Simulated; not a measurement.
Consider the redistribution: `[Cl][Ge][Br]` + `CC(C)O[SiH2]Cl` → `CC(C)[O][Ge][Cl]` + `Cl[SiH2]Br`.

Gas-phase electronic energies from the program, PBE0-D4/def2-TZVP geometries. CCSD(T)/CBS adds triple-zeta CCSD(T) − MP2 to the extrapolated MP2 energy (def2 sets, frozen cores). DFT in def2-TZVPP. B3LYP here is the variant with VWN-RPA as its local correlation; programs differ in this. For Br, Ge outer-core shells are correlated without core-valence functions, which leaves a few kJ/mol of doubt a bond. Scalar relativity is left out up to krypton. One conformer a species, not always the lowest.

`[Cl][Ge][Br]`:

Z-matrix (Å, degrees):
```
Ge
Cl 1 2.181
Br 1 2.342 2 100.5
```

`CC(C)O[SiH2]Cl`:

Z-matrix (Å, degrees):
```
C
C 1 1.512
H 1 1.092 2 110.5
H 1 1.093 2 110.0 3 119.8
H 1 1.091 2 110.8 3 -120.3
C 2 1.513 1 112.8 3 -59.5
O 2 1.431 1 108.0 3 -180.0
H 2 1.100 1 108.9 3 61.7
H 6 1.093 2 110.0 1 -59.9
H 6 1.091 2 110.8 1 -179.8
H 6 1.092 2 110.4 1 59.9
Si 7 1.623 2 124.3 1 -129.0
Cl 12 2.061 7 111.8 2 -67.2
H 12 1.475 7 107.0 2 174.5
H 12 1.483 7 111.2 2 50.4
```

`CC(C)[O][Ge][Cl]`:

Cartesian coordinates in Å:
```
C 0.977 0.986 0.118
C -0.362 0.481 -0.380
C -0.272 -0.874 -1.051
O -1.324 0.465 0.672
Ge -1.608 -0.315 2.220
Cl 0.148 -1.658 2.492
H 1.421 0.284 0.825
H 1.665 1.111 -0.722
H 0.860 1.955 0.609
H -0.759 1.203 -1.104
H -1.260 -1.203 -1.380
H 0.139 -1.621 -0.370
H 0.376 -0.815 -1.929
```

`Cl[SiH2]Br`:

```xyz
5

Cl    1.916   -0.492   -0.070
Si   -0.073   -0.041   -0.136
Br   -0.707    0.922    1.745
H    -0.833   -1.296   -0.295
H    -0.303    0.906   -1.244
```

```csv
level,ΔE (kcal/mol),difference from CCSD(T)/CBS
PBE-D4,11.5,-0.1
r2SCAN-D4,12.5,0.9
PBE0-D4,12.5,0.9
B3LYP-D4,13.2,1.6
ωB97X-V,11.5,-0.1
ωB97M-V,12.2,0.6
B2PLYP,12.8,1.2
PBE,12.1,0.5
r2SCAN,12.6,1.0
PBE0,13.0,1.4
B3LYP,14.2,2.6
HF/def2-TZVPP,16.5,4.9
MP2/def2-TZVPP,10.7,-0.9
SCS-MP2/def2-TZVPP,11.5,-0.1
CCSD/def2-TZVPP,12.4,0.8
CCSD(T)/def2-TZVPP,11.6,0.0
HF/def2-QZVPP,16.7,5.1
MP2/def2-QZVPP,10.8,-0.8
SCS-MP2/def2-QZVPP,11.6,0.0
HF/CBS(def2),16.7,5.1
MP2/CBS(def2),10.7,-0.9
CCSD/CBS(def2),12.4,0.8
CCSD(T)/CBS,11.6,0
```

Largest T1 diagnostic among the species: 0.014.

The D4 term adds −1.0 kcal/mol with B3LYP and −0.5 kcal/mol with PBE0; it sums over pairs of atoms, weighted by their polarisabilities, and B3LYP, whose exchange is more repulsive, gets the larger term. From PBE to PBE0 (25 % exact exchange), in def2-TZVPP and without D4, ΔE moves by +0.9 kcal/mol. In def2-TZVPP, CCSD(T) changes the Hartree–Fock value by −4.9 kcal/mol (the triples alone add −0.8 kcal/mol) and MP2 changes it by −5.8 kcal/mol.

CCSD(T)/CBS has its own doubt, a few kJ/mol and more with outer-core shells, so smaller differences from it don't rank the levels.

Wall times of runs on species here (3 to 15 atoms): PBE0-D4/def2-TZVPP single point (4 runs), 1.8 to 9.5 s each on 2 threads, plus one NVIDIA H100 GPU for 2 of the runs; B97M-V/def2-TZVPP single point (2 runs), 3.8 to 4.9 s each on 2 threads; r2SCAN-D4/def2-TZVPP single point (4 runs), 3.2 to 20 s each on 2 threads, plus one NVIDIA H100 GPU for 2 of the runs; MP2/def2-QZVPP single point (4 runs), 4.8 to 12 s each on 2 threads, plus one NVIDIA H100 GPU for 2 of the runs; CCSD(T)/def2-TZVPP single point (4 runs), 11 to 20 s each on 2 threads, plus one NVIDIA H100 GPU for 2 of the runs; PBE0-D4/def2-TZVP vibrational analysis (2 runs), 36 to 38 s each on 2 threads. The processor was AMD EPYC 7R13 (where recorded). Some hosts and some GPUs were shared, and the program was a development build.
